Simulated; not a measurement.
Values are calculated unless marked as measured or tabulated.
Q: Coulomb parameter of the 6d shell of the rutherfordium ion Rf2+ in the model configuration [Rn] 5f14 6d1 7s1, as a second difference U = [E(n + 1) + E(n - 1) - 2 E(n)] / (1)^2 with all orbitals relaxed. "Bare": the charge of the atom changes with n. "Screened": the 7s shell takes up the change at fixed total charge, which measures U(6d,6d) + U(7s,7s) - 2 U(6d,7s). Level of theory: scalar-relativistic Kohn-Sham, r2SCAN, spin-unpolarised, spherical densities, finite nucleus; meta-GGA in the generalised Kohn-Sham scheme; Fermi nuclear charge, rms radius 5.95 fm (estimated from 0.836 A^(1/3) + 0.57 fm) (a radial shooting solver on a logarithmic mesh with Libxc functionals). Estimate both.

A: U(bare) = 9.070 eV, U(screened by 7s) = 0.006 eV, against the Slater integral F0(6d,6d) = 10.842 eV with frozen orbitals.

Run times: 5 timed runs behind this took 0.15 to 0.21 s of wall time each (median 0.18 s), on one thread (processor not recorded).
